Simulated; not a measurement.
Input (SVWN5/def2-TZVP):

Input:
```yaml
crystal:
  periodic: [false, false, false]
  atoms:
    - {symbol: B, position_ang: [0.00058351, 0.00644467, -1.33555701]}
    - {symbol: H, position_ang: [1.16742881, 0.01008716, -1.64248630]}
    - {symbol: H, position_ang: [-0.58450947, 1.01723849, -1.63839176]}
    - {symbol: H, position_ang: [-0.58076584, -1.00354088, -1.64814131]}
    - {symbol: C, position_ang: [-0.00008043, -0.00088834, 0.18409470]}
    - {symbol: O, position_ang: [-0.00057356, -0.00633476, 1.31277952]}
basis:
  gaussian:
    orbitals: def2-TZVP
hamiltonian:
  xc: {name: SVWN5}
relax: {f_tol: 0.003, max_steps: 100}
```

Output:

```
Functional definition: SVWN5
integrals: 0.02 GiB planned
632 factors; their error is unknown
mean field: 0.24 GiB planned
mean field evaluation 1: about -3772.0463 eV, gradient 4.7e1 eV
mean field evaluation 2: about -3769.7969 eV, gradient 5.0e1 eV
mean field evaluation 4: about -3777.7279 eV, gradient 4.5e0 eV
mean field evaluation 8: about -3777.7669 eV, gradient 1.9e-1 eV
mean field evaluation 16: about -3777.7670 eV, gradient 2.4e-5 eV
mean field -3777.76699306 eV, -138.8303763327 hartree, gradient 2.4e-5 eV, S^2 0.000000; 0 other end points of the search recorded, 0 dependent functions left out
the calculation of the forces begins
reference -3777.76702490 eV, -138.8303775026 hartree; 11, 11 occupied and 100, 100 virtual orbitals, 632 factors
relax step   1: F+E_penalty+E_count = -3777.76699306 eV  Δ(F+E_penalty+E_count) = +0.000e0 eV  max|allowed force component| = 1.736e0 eV/Å  Δτ_max = 0.0000 Å  (26 SCF iters, accepted)
these checks for a lower state are left out or cut short: starts, cluster_reference, orbital_swaps, neighbouring_geometries, increment
integrals: 0.02 GiB planned
632 factors; their error is unknown
mean field: 0.24 GiB planned
mean field -3777.78789203 eV, -138.8311443556 hartree, gradient 5.5e-6 eV, S^2 0.000000; 0 other end points of the search recorded, 0 dependent functions left out
the calculation of the forces begins
reference -3777.78792390 eV, -138.8311455266 hartree; 11, 11 occupied and 100, 100 virtual orbitals, 632 factors
relax step   2: F+E_penalty+E_count = -3777.78789203 eV  Δ(F+E_penalty+E_count) = -2.090e-2 eV  max|allowed force component| = 6.061e-1 eV/Å  Δτ_max = 0.0127 Å  (32 SCF iters, accepted)
these checks for a lower state are left out or cut short: starts, cluster_reference, orbital_swaps, neighbouring_geometries, increment
integrals: 0.02 GiB planned
632 factors; their error is unknown
mean field: 0.24 GiB planned
mean field evaluation 32: about -3777.7939 eV, gradient 2.6e-5 eV
mean field -3777.79389549 eV, -138.8313649785 hartree, gradient 2.6e-5 eV, S^2 0.000000; 0 other end points of the search recorded, 0 dependent functions left out
the calculation of the forces begins
reference -3777.79392736 eV, -138.8313661499 hartree; 11, 11 occupied and 100, 100 virtual orbitals, 632 factors
relax step   3: F+E_penalty+E_count = -3777.79389549 eV  Δ(F+E_penalty+E_count) = -6.003e-3 eV  max|allowed force component| = 6.681e-2 eV/Å  Δτ_max = 0.0127 Å  (30 SCF iters, accepted)
these checks for a lower state are left out or cut short: starts, cluster_reference, orbital_swaps, neighbouring_geometries, increment
integrals: 0.02 GiB planned
632 factors; their error is unknown
mean field: 0.24 GiB planned
mean field -3777.79408164 eV, -138.8313718193 hartree, gradient 2.6e-5 eV, S^2 0.000000; 0 other end points of the search recorded, 0 dependent functions left out
the calculation of the forces begins
reference -3777.79411351 eV, -138.8313729907 hartree; 11, 11 occupied and 100, 100 virtual orbitals, 632 factors
relax step   4: F+E_penalty+E_count = -3777.79408164 eV  Δ(F+E_penalty+E_count) = -1.861e-4 eV  max|allowed force component| = 1.480e-2 eV/Å  Δτ_max = 0.0034 Å  (31 SCF iters, accepted)
these checks for a lower state are left out or cut short: starts, cluster_reference, orbital_swaps, neighbouring_geometries, increment
integrals: 0.02 GiB planned
632 factors; their error is unknown
mean field: 0.24 GiB planned
mean field -3777.79408595 eV, -138.8313719777 hartree, gradient 8.9e-5 eV, S^2 0.000000; 0 other end points of the search recorded, 0 dependent functions left out
the calculation of the forces begins
reference -3777.79411782 eV, -138.8313731491 hartree; 11, 11 occupied and 100, 100 virtual orbitals, 632 factors
relax step   5: F+E_penalty+E_count = -3777.79408595 eV  Δ(F+E_penalty+E_count) = -4.311e-6 eV  max|allowed force component| = 2.352e-3 eV/Å  Δτ_max = 0.0004 Å  (20 SCF iters, accepted)
integrals: 0.02 GiB planned
632 factors; their error is unknown
mean field: 0.24 GiB planned
mean field -3777.79408595 eV, -138.8313719777 hartree, gradient 8.9e-5 eV, S^2 0.000000; 1 other end points of the search recorded, 0 dependent functions left out
the calculation of the forces begins
reference -3777.79411782 eV, -138.8313731491 hartree; 11, 11 occupied and 100, 100 virtual orbitals, 632 factors
Total energy: -3777.79411782 eV, -138.8313731491 hartree
Atom 0 at     0.000577     0.006342    -1.314309 Å, force    -0.000001    -0.000011     0.002206 eV/Å
Atom 1 at     1.172702     0.010077    -1.638266 Å, force    -0.000515     0.000001    -0.000447 eV/Å
Atom 2 at    -0.587156     1.021782    -1.634137 Å, force     0.000257    -0.000442    -0.000446 eV/Å
Atom 3 at    -0.583395    -1.008135    -1.643931 Å, force     0.000256     0.000448    -0.000442 eV/Å
Atom 4 at    -0.000069    -0.000787     0.163048 Å, force     0.000011    -0.000007     0.001480 eV/Å
Atom 5 at    -0.000576    -0.006273     1.299893 Å, force    -0.000007     0.000011    -0.002352 eV/Å
Dipole moment:    -0.000083    -0.000924     0.191417 e Å
```
